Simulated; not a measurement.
Mulliken charges of `C[S][Ti]([Cl])([Cl])[Cl]` from ωB97M-V/def2-TZVPP (PBE0-D4/def2-TZVP geometry).

```tsv
atom	x (Å)	y (Å)	z (Å)	charge (e)
C1	0.082	-1.404	0.790	-0.307
S2	1.293	-0.472	-0.200	-0.062
Ti3	0.056	1.294	-0.779	0.396
Cl4	-1.684	0.549	-1.865	-0.168
Cl5	1.370	2.524	-1.986	-0.138
Cl6	-0.604	2.266	1.060	-0.168
H7	-0.244	-0.816	1.646	0.148
H8	-0.773	-1.687	0.178	0.148
H9	0.591	-2.302	1.139	0.150
```

Q: By hand: the dipole of these point charges (1 e Å = 4.8032 D).

A: Σ q r = (0.050, -0.564, 0.311) e Å, of length 0.646 e Å = 3.10 D.

Q: How does the dipole of the full density compare? (Best estimate.)

A: The calculation gave: (-0.030, -0.376, 0.231) e Å, 2.12 D; the point charges give 1.46 times that, at 9° from its direction.

Point charges leave out the atoms' own dipoles, such as those of lone pairs, and Mulliken's split depends on the basis, so the two needn't agree.

Wall times of runs on this molecule (9 atoms): PBE0-D4/def2-TZVPP single point, 4.6 s; PBE0-D4/def2-TZVP vibrational analysis, 2.2 min. They ran on 8 threads of Arm Neoverse V2. The hosts were shared, so the times are rough. The program was a development build.
